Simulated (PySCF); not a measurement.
Question: Write a Z-matrix for PhCHF2, `FC(F)c1ccccc1` as optimised with GFN2-xTB.

Answer: 
Z-matrix in Å and degrees, rows numbered from 1:
```
F 
C   1  1.3609
F   2  1.3597  1  105.55
C   2  1.5034  1  111.12  3   120.85
C   4  1.3894  2  119.31  1   -61.47
C   5  1.3831  4  119.86  2   179.40
C   6  1.3849  5  120.02  4    -0.03
C   7  1.3849  6  120.11  5     0.22
C   8  1.3839  7  120.13  6    -0.19
H   2  1.1011  1  107.50  3  -114.64
H   5  1.0794  4  119.41  2    -0.68
H   6  1.0794  5  119.79  4   179.98
H   7  1.0796  6  120.02  5  -179.76
H   8  1.0795  7  120.12  6   179.82
H   9  1.0802  4  120.00  2     0.66
```

Of the pairs four or more bonds apart, H10···H15 is among the closest relative to their van der Waals radii: 2.40 Å, 100 % of the sum of Bondi's values. The C–C distances run from 1.383 Å (C5–C6, aromatic) to 1.503 Å (C2–C4, drawn single), a spread of 0.120 Å. The 6-membered ring C4–C5–C6–C7–C8–C9 has internal angles of 119.8° to 120.1° (sum 720°, against 720° for a flat polygon); it is planar, 0.00 Å rms from its mean plane, widest ring torsion 0°.

The geometry is computed with GFN2-xTB (gas phase).

Point group: near Cs, missed by 0.10 Å at most; the miss may be what the optimiser left on a soft mode. No frequency check. The numbers are those of one conformer (F1–C2–C4–C5 -61°).

Run time: the TDDFT B3LYP/def2-SVPD run behind this (15 atoms in its input) took 32 s on one thread (processor not recorded).
